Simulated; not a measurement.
Reactions of `[F][In]([Br])[Br]`.

Program: an electronic-structure code. Geometries: PBE0-D4/def2-TZVP. ΔE: electronic, gas phase. CCSD(T)/CBS is the MP2 limit (def2-TZVPP, def2-QZVPP) plus CCSD(T) − MP2 in def2-TZVPP, frozen cores. def2 core potentials past Kr. For Br, Ge, In outer-core shells are correlated without core-valence functions, which leaves a few kJ/mol of doubt a bond. Scalar relativity is left out up to krypton. Each species was taken in one conformer, which may not be the lowest.

```
                                                                               reaction  HF/CBS(def2) (eV)
`[F][In]([Br])[Br]` + `CB(O)[SiH2][SiH3]` → `[CH3][In]([Br])[Br]` + `OB(F)[SiH2][SiH3]`              -1.02
                `[F][In]([Br])[Br]` + `S[S][GeH3]` → `S[S][In]([Br])[Br]` + `[F][GeH3]`              -0.50
                  `[F][In]([Br])[Br]` + `S[SiH]1CC1` → `[Br][InH][Br]` + `F[Si]1(S)CC1`              -0.95
                `[F][In]([Br])[Br]` + `N[SiH2]CF` → `[NH2][In]([F])[Br]` + `FC[SiH2]Br`               0.91
```

(1) Give the CCSD(T)/CBS values in the same order. (Best estimate.)

Largest T1 diagnostic: 0.014, for `OB(F)[SiH2][SiH3]`.

Results:

(1) The calculation gave: -0.97, -0.44, -0.85, 0.65 eV.

Wall times of runs on species here: CCSD(T)/def2-TZVPP single point (13 runs), 15 s to 7.2 min each. They ran on 2 to 4 threads of various AMD EPYC, Arm Neoverse and Intel Xeon processors (where recorded), plus one NVIDIA H100 GPU for one of the runs. Some shared hosts and GPUs; development build.
